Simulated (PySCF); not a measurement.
# CH5AsOS2

The system: CH5AsOS2, a small molecule; neutral, singlet. The structure, one conformer, was relaxed in the gas phase by PBE0-D3(BJ)/def2-SVP. No frequency run checks that it is a minimum.

SMILES: CO[As](S)S

```
atom   x (Å)   y (Å)   z (Å)
  S1   1.680  -1.426   0.755
 As2   1.140   0.012  -0.908
  S3   1.461   1.767   0.485
  O4  -0.632  -0.122  -0.957
  C5  -1.444  -0.064   0.190
  H6   1.573  -2.502  -0.058
  H7   1.517   2.645  -0.542
  H8  -1.344   0.909   0.702
  H9  -2.487  -0.194  -0.136
 H10  -1.187  -0.862   0.907
```

Shieldings: GIAO PBE0/pcSseg-2. Shifts are against computed references at the same level: C TMS (σ 184.1 ppm), H TMS (σ 31.24 ppm). Core levels by delta-SCF with SCAN, pcX-2 on the ionised atom and pcseg-1 elsewhere, spin-free X2C (2p3/2 is the spin-free 2p value less a third of a first-order spin-orbit splitting); from the vacuum level, for chosen atoms.

Give the shieldings and core levels atom by atom.


| atoms | bonded to | σ (ppm) | δ (ppm) | core level (eV) |
| --- | --- | --- | --- | --- |
| S1 | 1 As + 1 H | 563.9 | - | 2p3/2 169.27 |
| As2 | 1 O + 2 S | 889.1 | - | - |
| S3 | 1 As + 1 H | 563.9 | - | 2p3/2 169.30 |
| O4 | 1 As + 1 C | 238.9 | - | 1s 537.84 |
| C5 | 1 O + 3 H | 134.6 | 49.6 | 1s 292.08 |
| H6 | 1 S | 29.55 | 1.70 | - |
| H7 | 1 S | 29.41 | 1.83 | - |
| H8 H9 H10 | 1 C | 27.55 | 3.69 | - |

Values are those of this one static structure, with the three H of a rotating XH3 group averaged; atoms that internal rotation interchanges would show their mean in an NMR spectrum.

By CAM-B3LYP/def2-SVPD (TDDFT singlets, Tamm-Dancoff triplets, ionisation by delta-SCF), where does absorption start, and what does vertical ionisation take?

The lowest singlet lies at 5.22 eV (f 0.013), the strongest of the first 6 at 5.68 eV (f 0.048), the lowest triplet at 4.51 eV; vertical ionisation takes 9.59 eV.

Shieldings and excitations lack spin-orbit coupling, which matters at and next to atoms heavier than Zn.

Cost: 3 timed runs behind this (inputs of 10 atoms) took 23 s to 2.7 min of wall time each, on one thread of Arm Neoverse V2. For example: PBE0/pcSseg-2 NMR shielding, 44 s; TDDFT CAM-B3LYP/def2-SVPD, 2.7 min. This isn't a like-for-like benchmark. The hosts were shared with other jobs.
